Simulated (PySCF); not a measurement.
Ga(H)2(OH)(SH2) (GaH₅OS), SMILES S.[OH][GaH2] (of its parts, which are bonded in the computed structure), neutral, multiplicity 1. Atoms are numbered in the order given.

```xyz
8

Ga     0.7024     0.5345     0.0376
H      1.0682     0.8361     1.5356
H      1.6230    -0.0530    -1.0841
O     -0.7794     1.3698    -0.6367
H     -1.1847     1.9957    -0.0233
S     -0.9224    -1.7118     0.2918
H     -1.7112    -0.7397    -0.2363
H     -0.5751    -2.1768    -0.9303
```
Charge 0, spin multiplicity 1.

Geometry optimised at B3LYP-D3(BJ)/def2-SVP.

These are HF/pcSseg-1 run with PySCF values and carry that method's errors.

GIAO shieldings, no solvent; atoms listed in one row are averaged. δ = σ(ref) − σ: ¹H against TMS (σ = 31.99 ppm); ¹⁷O against H2O (σ = 333.0 ppm); ³³S against H2S (σ = 725.2 ppm), references at their B3LYP-D3(BJ)/def2-TZVP geometries, non-relativistic.

Estimate the chemical shifts. (The exact figures need the calculation; the answer reports its results.)


```
nucleus  atoms  count  δ (ppm)
-------  -----  -----  -------
¹H          H2      1     4.71
¹H          H3      1     4.59
¹H          H7      1     4.26
¹H          H8      1     2.85
¹H          H5      1     1.45
¹⁷O         O4      1     31.2
³³S         S6      1     50.1
```
